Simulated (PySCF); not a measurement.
# Static response to an electric field

Species: GaMe2(malonaldehydate), C5H9GaO2.
Structure used (PBE0-D3(BJ)/def2-SVP), in Å, numbered top down from 1:
```xyz
17
C5H9GaO2 angstrom
Ga     0.7165   -0.0101    0.5021
C      0.3233   -0.0588    2.4221
H     -0.7565    0.0538    2.6007
H      0.8465    0.7476    2.9582
H      0.6451   -1.0169    2.8592
C      2.4095    0.0012   -0.4852
H      2.2283   -0.0973   -1.5660
H      3.0607   -0.8277   -0.1682
H      2.9550    0.9421   -0.3136
O     -0.3987    1.4293   -0.2787
C     -1.4281    1.2601   -0.9882
C     -1.9882    0.0416   -1.3856
C     -1.4450   -1.1987   -1.0324
O     -0.4183   -1.4066   -0.3302
H     -1.9313    2.1858   -1.3266
H     -2.8861    0.0588   -2.0032
H     -1.9612   -2.1044   -1.4042
```

Level: CAM-B3LYP/def2-SVPD (PySCF), static field, nuclei fixed, core orbitals frozen in the response. The polarisability tensor in these axes (au):

```
x   97.25 -0.11  9.39
y   -0.11 93.34 -0.16
z    9.39 -0.16 89.93
```

Q: Give the principal values, the mean and the anisotropy Δα = √{½[(α1 − α2)² + (α2 − α3)² + (α1 − α3)²]}.

A: Principal values 83.51, 93.34 and 103.67 au; mean 93.51 au = 13.86 Å³ = 15.42 × 10⁻⁴⁰ C²·m²/J; Δα = 17.46 au (19 % of the mean).

Q: What is the dipole moment, and where does it point?

A: (-1.89, 0.04, -1.30) D, 2.30 D in size, pointing from the negative to the positive side. Measured along this direction, the outermost atoms are H8 and H4 at the negative end and H16 at the positive end.

Q: Directions of the eigenvectors, and the extent of the frame along each?

A: Largest value along (0.83, -0.02, 0.56), where the nuclei span 5.96 Å; middle along (0.02, 1.00, 0.00), 4.29 Å; least along (-0.56, 0.01, 0.83), 5.13 Å. The strongest response lies along the longest span, while the other two are in reverse order.

Q: How large is μ²/3kT at 400 K beside α?

A: In Gaussian units μ²/3kT = 31.82 Å³ against 13.86 Å³, a ratio of 2.30; the Debye molar polarisation (4π/3)N_A(α + μ²/3kT) is 115.2 cm³/mol, leaving out the vibrational part.

Q: Find the Langevin capture rate constant for H3+ (3.023 u) meeting this molecule (169.986 u), k = 2.342 × 10⁻⁹ cm³/s × √(α in Å³ / reduced mass in u).

A: The reduced mass is 2.97 u, so k = 5.06 × 10⁻⁹ cm³/s. The formula leaves out the permanent dipole, which adds to the capture rate.

Q: Rayleigh depolarisation ratio (linearly polarised light, static tensor)?

A: ρ = 3Δα²/(45ᾱ² + 4Δα²) = 914.5/(393460 + 1219.3) = 0.00232.

Q: Molar refractivity from α?

A: Lorentz–Lorenz: R = (4π/3)N_A α = 2.5225 cm³/(mol·Å³) × 13.86 Å³ = 35.0 cm³/mol, in the limit of long wavelengths.

The structure is a single PBE0-D3(BJ)/def2-SVP conformer in the gas phase; no vibrational or solvent corrections. The calculation is non-relativistic, for gallium too.

Timing: the TDDFT CAM-B3LYP/def2-SVPD run behind this (17 atoms in its input) took 3.9 min of wall time on one thread of Intel Xeon at 2.5 GHz, with a peak memory of 1.5 GiB. The host was shared with other jobs.
